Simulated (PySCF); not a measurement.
PySCF input for C4H4N2, SMILES N1C(N=CC=1)=C, CAM-B3LYP/def2-TZVP. Geometry optimised at B3LYP-D3(BJ)/def2-SVP.

```python
import numpy as np
from pyscf import gto, scf, dft, lo
from pyscf.data import radii
from pyscf.prop.polarizability import rks as pol

mol = gto.M(
    atom='''
    C     0.00000000   -0.00000000    2.03330480
    C     0.00000000   -0.00000000    0.68725069
    N     0.00000000   -1.17645182   -0.09488707
    C     0.00000000   -0.73935121   -1.31488482
    C     0.00000000    0.73935121   -1.31488482
    N     0.00000000    1.17645182   -0.09488707
    H     0.00000000    0.94557140    2.57728137
    H     0.00000000   -0.94557139    2.57728137
    H     0.00000000   -1.40140675   -2.18542943
    H     0.00000000    1.40140675   -2.18542943
    ''',
    basis='def2-TZVP',
    charge=0,
    spin=0,
    symmetry=True,
    max_memory=1600,
    verbose=4,
)
mf = dft.RKS(mol, xc='cam-b3lyp').density_fit(auxbasis='def2-universal-jkfit')
mf.grids.level = 3
mf.conv_tol = 1e-10
mf.max_cycle = 100
mf.kernel()
mf.analyze()

dm = mf.make_rdm1()
dma, dmb = (dm[0], dm[1]) if dm.ndim == 3 else (dm / 2, dm / 2)
S, Zs, sl = mol.intor('int1e_ovlp'), mol.atom_charges(), mol.aoslice_by_atom()[:, 2:]
def atom_sum(d, blocks=sl):
    return np.array([d[p0:p1].sum() for p0, p1 in blocks])
pop = {'Mulliken': (atom_sum(np.diag(dma @ S)), atom_sum(np.diag(dmb @ S)))}
for name, c in (('lowdin', lo.orth_ao(mol, 'lowdin', pre_orth_ao=None)), ('meta_lowdin', lo.orth_ao(mol, 'meta_lowdin'))):
    c = S @ c
    pop[name] = (atom_sum(np.diag(c.T @ dma @ c)), atom_sum(np.diag(c.T @ dmb @ c)))
orbo = mf.mo_coeff[:, mf.mo_occ > 0]
c = S @ lo.vec_lowdin(lo.iao.iao(mol, orbo), S)
ref = lo.iao.reference_mol(mol).aoslice_by_atom()[:, 2:]
pop['IAO'] = (atom_sum(np.diag(c.T @ dma @ c), ref), atom_sum(np.diag(c.T @ dmb @ c), ref))
for name, (a, b) in pop.items():
    print(name, 'charges', (Zs - a - b).round(4), 'spin', (a - b).round(4))
PS, RS = (dma + dmb) @ S, (dma - dmb) @ S
mayer = np.array([[(PS[a:b, c:d] * PS[c:d, a:b].T + RS[a:b, c:d] * RS[c:d, a:b].T).sum() for c, d in sl] for a, b in sl])
c = S @ lo.orth_ao(mol, 'lowdin', pre_orth_ao=None)
wa, wb = c.T @ dma @ c, c.T @ dmb @ c
wiberg = np.array([[2 * (wa[a:b, e:f]**2 + wb[a:b, e:f]**2).sum() for e, f in sl] for a, b in sl])
for i in range(mol.natm):
    for j in range(i):
        if max(mayer[i, j], wiberg[i, j]) > 0.1:
            print(f'bond order {mol.atom_symbol(j)}{j + 1}-{mol.atom_symbol(i)}{i + 1}: Mayer {mayer[i, j]:.3f}, Wiberg (Lowdin) {wiberg[i, j]:.3f}')
# multipoles about the centre of nuclear charge
Zn = np.array([gto.charge(mol.atom_pure_symbol(i)) for i in range(mol.natm)])
O = Zn @ mol.atom_coords() / Zn.sum()
R = mol.atom_coords() - O
with mol.with_common_orig(O):
    r, rr = mol.intor('int1e_r'), mol.intor('int1e_rr').reshape(3, 3, mol.nao, mol.nao)
dip = (Zs @ R - np.einsum('xij,ij->x', r, dma + dmb)) * 2.541746473
q2 = np.einsum('a,ax,ay->xy', Zs, R, R) - np.einsum('xyij,ij->xy', rr, dma + dmb)
quad = (1.5 * q2 - 0.5 * np.trace(q2) * np.eye(3)) * 1.3450342
print('dipole / D', dip.round(4), 'traceless quadrupole (Buckingham) / D A', quad.round(4))
# charges fitted to the electrostatic potential on shells of 1.4 to 2.0 van der Waals radii
rv = radii.VDW[Zn]
leb = dft.LebedevGrid.MakeAngularGrid(50)[:, :3]
pts = np.vstack([p for s in (1.4, 1.6, 1.8, 2.0) for i in range(mol.natm) for p in [mol.atom_coord(i) + s * rv[i] * leb]
                 for p in [p[(np.linalg.norm(p[:, None] - mol.atom_coords(), axis=2) >= s * rv - 1e-6).all(1)]]])
A = 1 / np.linalg.norm(pts[:, None] - mol.atom_coords(), axis=2)
V = A @ Zs - np.hstack([np.einsum('gij,ij->g', mol.intor('int1e_grids', grids=p), dma + dmb) for p in np.array_split(pts, 40)])
n = mol.natm
esp = np.linalg.solve(np.block([[A.T @ A, np.ones((n, 1))], [np.ones((1, n)), np.zeros((1, 1))]]), np.r_[A.T @ V, mol.charge])[:n]
print('ESP charges', esp.round(4))
p = pol.Polarizability(mf)
p.max_cycle_cphf = 60
try:
    alpha = p.polarizability()
except RuntimeError as err:
    print('polarisability failed:', err)
```

Output:

```
PySCF version 2.14.0

[INPUT] verbose = 4
[INPUT] num. atoms = 10
[INPUT] num. electrons = 42
[INPUT] charge = 0
[INPUT] spin (= nelec alpha-beta = 2S) = 0
[INPUT] symmetry True subgroup None
[INPUT] Mole.unit = angstrom
[INPUT] Symbol           X                Y                Z      unit          X                Y                Z       unit  Magmom
[INPUT]  1 C      0.000000000000   0.000000000000   2.033304800000 AA    0.000000000000   0.000000000000   3.842389199764 Bohr   0.0
[INPUT]  2 C      0.000000000000   0.000000000000   0.687250690000 AA    0.000000000000   0.000000000000   1.298715583018 Bohr   0.0
[INPUT]  3 N      0.000000000000  -1.176451820000  -0.094887070000 AA    0.000000000000  -2.223171738546  -0.179310575062 Bohr   0.0
[INPUT]  4 C      0.000000000000  -0.739351210000  -1.314884820000 AA    0.000000000000  -1.397171296766  -2.484772195148 Bohr   0.0
[INPUT]  5 C      0.000000000000   0.739351210000  -1.314884820000 AA    0.000000000000   1.397171296766  -2.484772195148 Bohr   0.0
[INPUT]  6 N      0.000000000000   1.176451820000  -0.094887070000 AA    0.000000000000   2.223171738546  -0.179310575062 Bohr   0.0
[INPUT]  7 H      0.000000000000   0.945571400000   2.577281370000 AA    0.000000000000   1.786870977222   4.870355935244 Bohr   0.0
[INPUT]  8 H      0.000000000000  -0.945571390000   2.577281370000 AA    0.000000000000  -1.786870958324   4.870355935244 Bohr   0.0
[INPUT]  9 H      0.000000000000  -1.401406750000  -2.185429430000 AA    0.000000000000  -2.648274946617  -4.129863087264 Bohr   0.0
[INPUT] 10 H      0.000000000000   1.401406750000  -2.185429430000 AA    0.000000000000   2.648274946617  -4.129863087264 Bohr   0.0

nuclear repulsion = 206.134776906617
point group symmetry = C2v
symmetry origin: [0.00000000e+00 4.49934788e-10 4.22942105e-17]
symmetry axis x: [1. 0. 0.]
symmetry axis y: [ 0.00000000e+00  1.00000000e+00 -6.49228353e-10]
symmetry axis z: [0.00000000e+00 6.49228353e-10 1.00000000e+00]
num. orbitals of irrep A1 = 80
num. orbitals of irrep A2 = 28
num. orbitals of irrep B1 = 36
num. orbitals of irrep B2 = 66
number of shells = 82
number of NR pGTOs = 308
number of NR cGTOs = 210
basis = def2-TZVP
ecp = {}


[settings echo left out]
init E= -265.300005740282
HOMO (B1) = -0.286827141118735  LUMO (B1) = -0.137996610891358  gap/eV = 4.04989
cycle= 1 E= -264.198406342749  delta_E=  1.1  |g|= 0.425  |ddm|= 2.58
HOMO (B2) = -0.298130719173628  LUMO (B1) = -0.0549654071617501  gap/eV = 6.61687
cycle= 2 E= -264.177051254521  delta_E= 0.0214  |g|= 0.573  |ddm|= 0.666
HOMO (B1) = -0.338464622127757  LUMO (B1) = -0.0639536473291512  gap/eV = 7.46982
cycle= 3 E= -264.244183014903  delta_E= -0.0671  |g|= 0.0658  |ddm|= 0.348
HOMO (B1) = -0.337141673639372  LUMO (B1) = -0.0634547442100339  gap/eV = 7.44740
cycle= 4 E= -264.244992454456  delta_E= -0.000809  |g|= 0.0387  |ddm|= 0.0708
HOMO (B1) = -0.339903636883249  LUMO (B1) = -0.0631569936130532  gap/eV = 7.53066
cycle= 5 E= -264.245362605989  delta_E= -0.00037  |g|= 0.00732  |ddm|= 0.0329
HOMO (B1) = -0.339066141231343  LUMO (B1) = -0.0624461540697868  gap/eV = 7.52721
cycle= 6 E= -264.245377479108  delta_E= -1.49e-05  |g|= 0.00124  |ddm|= 0.00972
HOMO (B1) = -0.339368966439782  LUMO (B1) = -0.0626089338693561  gap/eV = 7.53102
cycle= 7 E= -264.245378207976  delta_E= -7.29e-07  |g|= 0.000649  |ddm|= 0.00267
HOMO (B1) = -0.339303569637175  LUMO (B1) = -0.0625330294147555  gap/eV = 7.53131
cycle= 8 E= -264.245378323326  delta_E= -1.15e-07  |g|= 0.00025  |ddm|= 0.000779
HOMO (B1) = -0.339296625321637  LUMO (B1) = -0.0625162944551035  gap/eV = 7.53158
cycle= 9 E= -264.245378341848  delta_E= -1.85e-08  |g|= 8.97e-05  |ddm|= 0.00032
HOMO (B1) = -0.339305466676202  LUMO (B1) = -0.0625229591021283  gap/eV = 7.53164
cycle= 10 E= -264.245378344173  delta_E= -2.33e-09  |g|= 1.81e-05  |ddm|= 0.000115
HOMO (B1) = -0.339303427077416  LUMO (B1) = -0.0625206070680459  gap/eV = 7.53164
cycle= 11 E= -264.245378344311  delta_E= -1.38e-10  |g|= 7.15e-06  |ddm|= 3.12e-05
HOMO (B1) = -0.339303419952072  LUMO (B1) = -0.0625203670696546  gap/eV = 7.53165
cycle= 12 E= -264.245378344337  delta_E= -2.61e-11  |g|= 2.95e-06  |ddm|= 1.61e-05
HOMO (B1) = -0.339303318667  LUMO (B1) = -0.0625203086843433  gap/eV = 7.53165
Extra cycle  E= -264.245378344335  delta_E= 1.93e-12  |g|= 3.85e-06  |ddm|= 5.26e-06
converged SCF energy = -264.245378344335
**** SCF Summaries ****
Total Energy =                        -264.245378344335336
Nuclear Repulsion Energy =             206.134776906616622
One-electron Energy =                 -764.344222216548701
Two-electron Energy =                  293.964066965596771
Two-electron Coulomb Energy =          330.785750831149755
DFT Exchange-Correlation Energy =      -36.821683865553013
HOMO-LUMO gap [eV] =                     7.531649328415582
Wave-function symmetry = A1
occupancy for each irrep:     A1   A2   B1   B2
                              11    1    2    7
**** MO energy ****
[...]
pop of  1 C 3dz^2         0.00350
pop of  1 C 3dxz          0.00228
pop of  1 C 3dx2-y2       0.00160
pop of  1 C 4dxy          0.00000
pop of  1 C 4dyz          0.00074
pop of  1 C 4dz^2         0.00040
pop of  1 C 4dxz          0.00003
pop of  1 C 4dx2-y2       0.00052
pop of  1 C 4f-3          0.00032
pop of  1 C 4f-2          0.00004
pop of  1 C 4f-1          0.00048
pop of  1 C 4f+0          0.00125
pop of  1 C 4f+1          0.00041
pop of  1 C 4f+2          0.00076
pop of  1 C 4f+3          0.00025
pop of  2 N 1s            1.99991
pop of  2 N 2s            1.43390
pop of  2 N 3s            0.01051
pop of  2 N 4s            0.00060
pop of  2 N 5s            0.00003
pop of  2 N 2px           1.11139
pop of  2 N 2py           1.50600
pop of  2 N 2pz           1.17391
pop of  2 N 3px           0.00212
pop of  2 N 3py           0.00746
pop of  2 N 3pz           0.00591
pop of  2 N 4px           0.00005
pop of  2 N 4py           0.00058
pop of  2 N 4pz           0.00048
pop of  2 N 3dxy          0.00230
pop of  2 N 3dyz          0.00334
pop of  2 N 3dz^2         0.00227
pop of  2 N 3dxz          0.00121
pop of  2 N 3dx2-y2       0.00434
pop of  2 N 4dxy          0.00008
pop of  2 N 4dyz          0.00017
pop of  2 N 4dz^2         0.00025
pop of  2 N 4dxz          0.00002
pop of  2 N 4dx2-y2       0.00032
pop of  2 N 4f-3          0.00012
pop of  2 N 4f-2          0.00001
pop of  2 N 4f-1          0.00040
pop of  2 N 4f+0          0.00053
pop of  2 N 4f+1          0.00011
pop of  2 N 4f+2          0.00009
pop of  2 N 4f+3          0.00005
pop of  3 C 1s            1.99989
pop of  3 C 2s            1.00087
pop of  3 C 3s            0.00587
pop of  3 C 4s            0.00074
pop of  3 C 5s            0.00012
pop of  3 C 2px           0.93276
pop of  3 C 2py           1.02402
pop of  3 C 2pz           1.01187
pop of  3 C 3px           0.00225
pop of  3 C 3py           0.00818
pop of  3 C 3pz           0.00791
pop of  3 C 4px           0.00014
pop of  3 C 4py           0.00054
pop of  3 C 4pz           0.00122
pop of  3 C 3dxy          0.00070
pop of  3 C 3dyz          0.00204
pop of  3 C 3dz^2         0.00344
pop of  3 C 3dxz          0.00213
pop of  3 C 3dx2-y2       0.00193
pop of  3 C 4dxy          0.00001
pop of  3 C 4dyz          0.00086
pop of  3 C 4dz^2         0.00005
pop of  3 C 4dxz          0.00004
pop of  3 C 4dx2-y2       0.00028
pop of  3 C 4f-3          0.00042
pop of  3 C 4f-2          0.00004
pop of  3 C 4f-1          0.00097
pop of  3 C 4f+0          0.00053
pop of  3 C 4f+1          0.00024
pop of  3 C 4f+2          0.00051
pop of  3 C 4f+3          0.00016
pop of  4 C 1s            1.99989
pop of  4 C 2s            1.00087
pop of  4 C 3s            0.00587
pop of  4 C 4s            0.00074
pop of  4 C 5s            0.00012
pop of  4 C 2px           0.93276
pop of  4 C 2py           1.02402
pop of  4 C 2pz           1.01187
pop of  4 C 3px           0.00225
pop of  4 C 3py           0.00818
pop of  4 C 3pz           0.00791
pop of  4 C 4px           0.00014
pop of  4 C 4py           0.00054
pop of  4 C 4pz           0.00122
pop of  4 C 3dxy          0.00070
pop of  4 C 3dyz          0.00204
pop of  4 C 3dz^2         0.00344
pop of  4 C 3dxz          0.00213
pop of  4 C 3dx2-y2       0.00193
pop of  4 C 4dxy          0.00001
pop of  4 C 4dyz          0.00086
pop of  4 C 4dz^2         0.00005
pop of  4 C 4dxz          0.00004
pop of  4 C 4dx2-y2       0.00028
pop of  4 C 4f-3          0.00042
pop of  4 C 4f-2          0.00004
pop of  4 C 4f-1          0.00097
pop of  4 C 4f+0          0.00053
pop of  4 C 4f+1          0.00024
pop of  4 C 4f+2          0.00051
pop of  4 C 4f+3          0.00016
pop of  5 N 1s            1.99991
pop of  5 N 2s            1.43390
pop of  5 N 3s            0.01051
pop of  5 N 4s            0.00060
pop of  5 N 5s            0.00003
pop of  5 N 2px           1.11139
pop of  5 N 2py           1.50600
pop of  5 N 2pz           1.17391
pop of  5 N 3px           0.00212
pop of  5 N 3py           0.00746
pop of  5 N 3pz           0.00591
pop of  5 N 4px           0.00005
pop of  5 N 4py           0.00058
pop of  5 N 4pz           0.00048
pop of  5 N 3dxy          0.00230
pop of  5 N 3dyz          0.00334
pop of  5 N 3dz^2         0.00227
pop of  5 N 3dxz          0.00121
pop of  5 N 3dx2-y2       0.00434
pop of  5 N 4dxy          0.00008
pop of  5 N 4dyz          0.00017
pop of  5 N 4dz^2         0.00025
pop of  5 N 4dxz          0.00002
pop of  5 N 4dx2-y2       0.00032
pop of  5 N 4f-3          0.00012
pop of  5 N 4f-2          0.00001
pop of  5 N 4f-1          0.00040
pop of  5 N 4f+0          0.00053
pop of  5 N 4f+1          0.00011
pop of  5 N 4f+2          0.00009
pop of  5 N 4f+3          0.00005
pop of  6 H 1s            0.84239
pop of  6 H 2s            0.00613
pop of  6 H 3s            0.00296
pop of  6 H 2px           0.00014
pop of  6 H 2py           0.00072
pop of  6 H 2pz           0.00027
pop of  7 H 1s            0.84239
pop of  7 H 2s            0.00613
pop of  7 H 3s            0.00296
pop of  7 H 2px           0.00014
pop of  7 H 2py           0.00072
pop of  7 H 2pz           0.00027
pop of  8 H 1s            0.85786
pop of  8 H 2s            0.00593
pop of  8 H 3s            0.00304
pop of  8 H 2px           0.00007
pop of  8 H 2py           0.00057
pop of  8 H 2pz           0.00057
pop of  9 H 1s            0.85786
pop of  9 H 2s            0.00593
pop of  9 H 3s            0.00304
pop of  9 H 2px           0.00007
pop of  9 H 2py           0.00057
pop of  9 H 2pz           0.00057
 [note: PySCF takes these on meta-Lowdin orbitals]
 ** Mulliken atomic charges  **
charge of    0C =     -0.17803
charge of    1C =      0.17768
charge of    2N =     -0.26847
charge of    3C =     -0.01070
charge of    4C =     -0.01070
charge of    5N =     -0.26847
charge of    6H =      0.14739
charge of    7H =      0.14739
charge of    8H =      0.13195
charge of    9H =      0.13195
Dipole moment(X, Y, Z, Debye):  0.00000,  0.00000, -0.69348
Mulliken charges [-0.2435  0.1707 -0.1966 -0.0733 -0.0733 -0.1966  0.1602  0.1602  0.1461
  0.1461] spin [0. 0. 0. 0. 0. 0. 0. 0. 0. 0.]
lowdin charges [-0.0767 -0.3342  0.1404 -0.2102 -0.2102  0.1404  0.14    0.14    0.1351
  0.1351] spin [0. 0. 0. 0. 0. 0. 0. 0. 0. 0.]
meta_lowdin charges [-0.178   0.1777 -0.2685 -0.0107 -0.0107 -0.2685  0.1474  0.1474  0.132
  0.132 ] spin [0. 0. 0. 0. 0. 0. 0. 0. 0. 0.]
IAO charges [-0.2313  0.1997 -0.2997 -0.0243 -0.0243 -0.2997  0.1777  0.1777  0.1621
  0.1621] spin [0. 0. 0. 0. 0. 0. 0. 0. 0. 0.]
bond order C1-C2: Mayer 1.676, Wiberg (Lowdin) 1.938
bond order C1-N3: Mayer 0.028, Wiberg (Lowdin) 0.188
bond order C2-N3: Mayer 1.151, Wiberg (Lowdin) 1.367
bond order C1-C4: Mayer 0.099, Wiberg (Lowdin) 0.108
bond order C2-C4: Mayer 0.013, Wiberg (Lowdin) 0.355
bond order N3-C4: Mayer 1.828, Wiberg (Lowdin) 2.078
bond order C1-C5: Mayer 0.099, Wiberg (Lowdin) 0.108
bond order C2-C5: Mayer 0.013, Wiberg (Lowdin) 0.355
bond order N3-C5: Mayer -0.004, Wiberg (Lowdin) 0.226
bond order C4-C5: Mayer 1.090, Wiberg (Lowdin) 1.271
bond order C1-N6: Mayer 0.028, Wiberg (Lowdin) 0.188
bond order C2-N6: Mayer 1.151, Wiberg (Lowdin) 1.367
bond order N3-N6: Mayer 0.044, Wiberg (Lowdin) 0.165
bond order C4-N6: Mayer -0.004, Wiberg (Lowdin) 0.226
bond order C5-N6: Mayer 1.828, Wiberg (Lowdin) 2.078
bond order C1-H7: Mayer 0.964, Wiberg (Lowdin) 0.885
bond order C2-H7: Mayer -0.012, Wiberg (Lowdin) 0.114
bond order C1-H8: Mayer 0.964, Wiberg (Lowdin) 0.885
bond order C2-H8: Mayer -0.012, Wiberg (Lowdin) 0.114
bond order C4-H9: Mayer 0.951, Wiberg (Lowdin) 0.874
bond order C5-H10: Mayer 0.951, Wiberg (Lowdin) 0.874
dipole / D [ 0.      0.     -0.6935] traceless quadrupole (Buckingham) / D A [[-4.4184  0.      0.    ]
 [ 0.     -9.6738  0.    ]
 [ 0.      0.     14.0921]]
ESP charges [-0.6217  0.9032 -0.6321  0.1484  0.1484 -0.6321  0.2361  0.2361  0.1068
  0.1068]
Isotropic polarizability 61.0477400648
Polarizability anisotropy 57.028137765
```

Self-consistency was reached.

Cost: about 90 core-seconds (a rough figure).
